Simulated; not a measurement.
The gradient vanishes at this geometry of Cu2F2 (point group C2v).

```xyz
4

Cu    -0.8230     0.0000    -1.3053
Cu    -0.8230     0.0000     1.3053
F      0.8230     0.0000    -1.9374
F      0.8230     0.0000     1.9374
```
Charge 0, spin multiplicity 1.

A frequency calculation with B3LYP (VWN5)-D3(BJ)/def2-TZVP, restricted follows. What does it show?

Saddle of order 2, 83i, 49i cm⁻¹. Vibrational wavenumbers (cm⁻¹): 83i, 49i, 65, 124, 584, 602. The lowest imaginary mode moves mainly F4, F3. Stepping along it and relaxing lowers the energy by 42.0 kcal/mol: the atoms rearrange to a network that is planar, 4 bonds (2 Cu with 2 neighbours, 2 F with 2 neighbours), and the point group is then D2h (minimum). The finite-difference Hessian keeps the D3 coordination weights fixed.
